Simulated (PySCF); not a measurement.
Isomers C7H10F2:

A. SMILES F[C@@H]1CCC2(CC2)[C@@H]1F
B. `C=CCC/C=C/C(F)F`
C. `C=C[C@@H](C)C(=C)C(F)F`
D. SMILES F[C@@H]1[C@H]2CC[C@]1(F)CC2

Spectrum 1. ¹H NMR (500 MHz, computed): δ 6.52 (m, 1H), 6.46 (m, 1H), 6.30 (m, 1H), 5.75 (m, 1H), 5.41 (m, 1H), 5.28 (m, 1H), 2.32 (m, 2H), 2.27 (m, 2H). ¹³C{¹H} NMR (computed): δ 146.8 (CH), 145.0 (CH), 133.0 (CH), 121.5 (CH2), 118.9 (CH), 38.7 (CH2), 38.3 (CH2).

Spectrum 2. ¹H NMR (500 MHz, computed): δ 4.76 (m, 1H), 2.46 (m, 1H), 2.43 (m, 1H), 1.95 (m, 1H), 1.83 (m, 1H), 1.76 (m, 1H), 1.66 (m, 1H), 1.64 (m, 1H), 1.46 (m, 1H), 1.31 (m, 1H). ¹³C{¹H} NMR (computed): δ 104.6 (C), 99.7 (CH), 39.5 (CH), 32.4 (CH2), 31.5 (CH2), 29.6 (CH2), 25.4 (CH2).

Spectrum 3. ¹H NMR (500 MHz, computed): δ 6.54 (m, 1H), 6.01 (m, 1H), 5.64 (m, 1H), 5.53 (m, 1H), 5.51 (m, 1H), 5.36 (m, 1H), 2.99 (m, 1H), 1.31 (d, 3H). ¹³C{¹H} NMR (computed): δ 154.6 (C), 152.1 (CH), 123.1 (CH2), 119.4 (CH), 118.0 (CH2), 45.3 (CH), 20.2 (CH3).

Spectrum 4. ¹H NMR (500 MHz, computed): δ 5.20 (m, 1H), 4.82 (m, 1H), 2.61 (m, 1H), 2.11 (m, 1H), 1.64 (m, 1H), 1.54 (m, 1H), 1.38 (m, 1H), 0.69 (m, 1H), 0.61 (m, 1H), 0.47 (m, 1H). ¹³C{¹H} NMR (computed): δ 101.1 (CH), 97.7 (CH), 36.4 (CH2), 32.3 (CH2), 23.5 (C), 18.1 (CH2), 13.5 (CH2).

[PySCF 2.14: NMR shieldings at PBE0/pcSseg-1/GIAO; coordinates at the GFN2-xTB level; equivalent nuclei averaged; one conformer; relativity neglected; no solvent]

Shifts are taken against calculated references (same method and geometry level): ¹H (σ = 31.72 ppm), ¹³C (σ = 186.93 ppm) vs TMS. Splittings of carbon signals by F and P are missing where no couplings were computed. Where no couplings were computed, multiplicities follow the n + 1 count of equivalent neighbours, and m marks all less simple cases (inequivalent or close neighbours, rings, F or P nearby). Shifts are as computed. Against solution values, carbons near 30 ppm lie about +3 ppm off and those near 130 ppm about +5 ppm. Of 1211 compounds with measured shifts, 218 miss one by over three times the rms of a fit or turn the order of signals round; such compounds aren't used in these exercises.

**Question.** Which spectrum belongs to which compound?

**Answer.** 1–B, 2–D, 3–C, 4–A.

- Spectrum 1 (B): 7 ¹³C signals; δC 146.8 is an alkene CH; δC 145.0 is an alkene CH.
- Spectrum 2 (D): 7 ¹³C signals; δC 104.6 is a fully substituted sp3 carbon bonded to F; δC 99.7 is an sp3 CH bonded to F.
- Spectrum 3 (C): 7 ¹³C signals; δC 154.6 is a fully substituted alkene carbon; δC 152.1 is an alkene CH.
- Spectrum 4 (A): 7 ¹³C signals; δC 101.1 is an sp3 CH bonded to F; δC 97.7 is an sp3 CH bonded to F.

Time and hardware: 4 timed runs behind this (PBE0/pcSseg-1 NMR shielding; inputs of 19 atoms) took 62 to 76 s of wall time each, on one thread of Arm Neoverse N1. The hosts were shared with other jobs.
